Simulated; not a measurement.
Kohn–Sham single points on C$_{3}$H$_{10}$GaN (`C[NH][Ga]([CH3])[CH3]`).

```yaml
crystal:
  periodic: [false, false, false]
  atoms:
    - {symbol: C, position_ang: [-1.225627, 0.380639, 1.966942]}
    - {symbol: N, position_ang: [-0.239030, -0.405592, 1.268882]}
    - {symbol: Ga, position_ang: [0.360504, -0.185797, -0.442483]}
    - {symbol: C, position_ang: [1.723735, -1.457251, -1.068557]}
    - {symbol: C, position_ang: [-0.434186, 1.303317, -1.455413]}
    - {symbol: H, position_ang: [-2.095985, -0.211803, 2.278850]}
    - {symbol: H, position_ang: [-0.821595, 0.867269, 2.864570]}
    - {symbol: H, position_ang: [-1.597783, 1.174389, 1.314407]}
    - {symbol: H, position_ang: [0.136502, -1.153391, 1.830595]}
    - {symbol: H, position_ang: [2.629465, -0.929138, -1.377686]}
    - {symbol: H, position_ang: [1.361206, -2.011604, -1.938164]}
    - {symbol: H, position_ang: [1.993792, -2.175836, -0.292687]}
    - {symbol: H, position_ang: [-0.243006, 2.255633, -0.954281]}
    - {symbol: H, position_ang: [-0.029700, 1.363934, -2.466834]}
    - {symbol: H, position_ang: [-1.518281, 1.185241, -1.528141]}
basis:
  gaussian: {orbitals: def2-TZVPP}
hamiltonian: {xc: {name: r2SCAN0}, dispersion: d4}
output: {orbitals: {seedname: orbitals}}
```

```sh
$ dft run in.yaml --threads 2 --pin off --events-out ev --progress --plain --backend cuda
```

Output, abridged:

```
Functional definition: r2SCAN0
1698 factors; their error is unknown
mean field evaluation 1: about -57124.5301 eV, gradient 8.7e1 eV
mean field evaluation 2: about -57112.8439 eV, gradient 1.1e2 eV
mean field evaluation 4: about -57140.2412 eV, gradient 4.3e0 eV
mean field evaluation 8: about -57140.4616 eV, gradient 5.2e-1 eV
mean field evaluation 16: about -57140.4619 eV, gradient 3.5e-5 eV
mean field -57140.46186478 eV, -2099.8732423344 hartree, gradient 3.6e-5 eV, S^2 0.000000; 0 other end points of the search recorded, 0 dependent functions left out
reference -57140.46187657 eV, -2099.8732427677 hartree; 33, 33 occupied and 279, 279 virtual orbitals, 1698 factors
Total energy: -57140.54982710 eV, -2099.8764748903 hartree
```

Run time 3.2 s (2 threads of an AMD EPYC 7R13 on a shared host and a share of an NVIDIA H100 80 GB); peak host memory 0.88 GiB.

Changing it to `hamiltonian: {xc: pbe0, dispersion: d4}` (abridged; 4.8 s):

```
Functional definition: PBE0
mean field evaluation 16: about -57132.0926 eV, gradient 4.3e-5 eV
mean field -57132.09257769 eV, -2099.5656767069 hartree, gradient 4.3e-5 eV, S^2 0.000000
Total energy: -57132.33893076 eV, -2099.5747300151 hartree
```

Changing it to `hamiltonian: {xc: {name: B2PLYP}}` (abridged; 4 s):

```
Functional definition: B2PLYP
mean field evaluation 16: about -57121.7092 eV, gradient 1.9e-4 eV
mean field -57121.70921856 eV, -2099.1840952971 hartree, gradient 6.5e-6 eV, S^2 0.000000
18 core orbitals not correlated, not the lowest: weight in the atoms' cores, before any rotation towards them, 0.634 or more for the frozen orbitals, at most 0.363 for the correlated occupied ones
second order -26.45020512 eV of doubles, -0.00000000 eV of singles
Total energy: -57128.85098548 eV, -2099.4465503902 hartree
```

With the line `hamiltonian: {xc: {name: B3LYP}, dispersion: d4}` and forces (abridged; 3.6 s):

```
Functional definition: B3LYP
mean field evaluation 16: about -57146.5524 eV, gradient 2.5e-4 eV
mean field -57146.55235852 eV, -2100.0970638511 hartree, gradient 1.6e-5 eV, S^2 0.000000
Total energy: -57147.01472301 eV, -2100.1140554329 hartree
Atom 0 force    -0.221378     0.184303     0.141855 eV/Å
Atom 1 force     0.108059    -0.161013     0.062113 eV/Å
Atom 2 force     0.035368     0.002693    -0.078485 eV/Å
Atom 3 force     0.154789    -0.147057    -0.067530 eV/Å
Atom 4 force    -0.093034     0.168756    -0.109280 eV/Å
Atom 5 force     0.035058     0.030785    -0.004707 eV/Å
Atom 6 force    -0.025969    -0.020989    -0.032921 eV/Å
Atom 7 force     0.012367    -0.039326     0.045469 eV/Å
Atom 8 force     0.007489    -0.012719     0.006575 eV/Å
Atom 9 force    -0.044481    -0.032012     0.016198 eV/Å
Atom 10 force     0.023155     0.025325     0.045640 eV/Å
Atom 11 force    -0.009399     0.034440    -0.045920 eV/Å
Atom 12 force    -0.012596    -0.044822    -0.029245 eV/Å
Atom 13 force    -0.022920     0.000379     0.049894 eV/Å
Atom 14 force     0.053490     0.011257     0.000343 eV/Å
Dipole moment:     0.002253    -0.030178     0.050345 e Å
```

With the line `hamiltonian: {xc: {name: PBE-QIDH}}` (abridged; 3.4 s):

```
Functional definition: PBE-QIDH
mean field evaluation 16: about -57112.3018 eV, gradient 1.9e-4 eV
mean field -57112.30180499 eV, -2098.8383792247 hartree, gradient 5.0e-6 eV, S^2 0.000000
18 core orbitals not correlated, not the lowest: weight in the atoms' cores, before any rotation towards them, 0.511 or more for the frozen orbitals, at most 0.489 for the correlated occupied ones
second order -24.28253220 eV of doubles, -0.00000000 eV of singles
Total energy: -57120.39599801 eV, -2099.1358353319 hartree
```

Changing it to `hamiltonian: {xc: {name: revPBE}, dispersion: d4}` (abridged; 2.4 s):

```
Functional definition: revPBE
mean field evaluation 16: about -57139.4637 eV, gradient 1.5e-3 eV
mean field -57139.46373686 eV, -2099.8365618099 hartree, gradient 7.5e-5 eV, S^2 0.000000
Total energy: -57140.32458857 eV, -2099.8681975269 hartree
```

B3LYP takes the VWN-RPA correlation (the form of Gaussian; ORCA's B3LYP/G).
